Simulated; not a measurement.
Results of a calculation; reference values are marked as such.
The radon ion Rn73+, 13 electrons, occupied as [Ne] 3s2 3p1. Code: a radial shooting solver on a logarithmic mesh with Libxc functionals. Model: Dirac Kohn-Sham, LB94 model potential, spin-unpolarised, spherical densities, finite nucleus; open shells fill j = l - 1/2 first; Fermi nuclear charge, rms radius 5.6915 fm. Some entries of the table are withheld. Estimate them.

orbital  occ.  eigenvalue (eV)  r(max) (bohr)  <r^2> (bohr^2)
1s1/2       2        -105521.7       0.009118             (1)
2s1/2       2        -24512.47        0.05331        0.004569
2p1/2       2              (2)        0.03854        0.003174
2p3/2       4              (3)        0.04663        0.004282
3s1/2       2        -10006.25         0.1436         0.02591
3p1/2       1        -9805.562         0.1323         0.02288
3p3/2       0        -9027.857         0.1465         0.02735

Answer. 
(1) 1s1/2 <r^2> (bohr^2): 0.0003142
(2) 2p1/2 eigenvalue (eV): -23941.96
(3) 2p3/2 eigenvalue (eV): -21100.89

Time and hardware: the run behind this needed 0.07 s on one thread (processor not recorded).
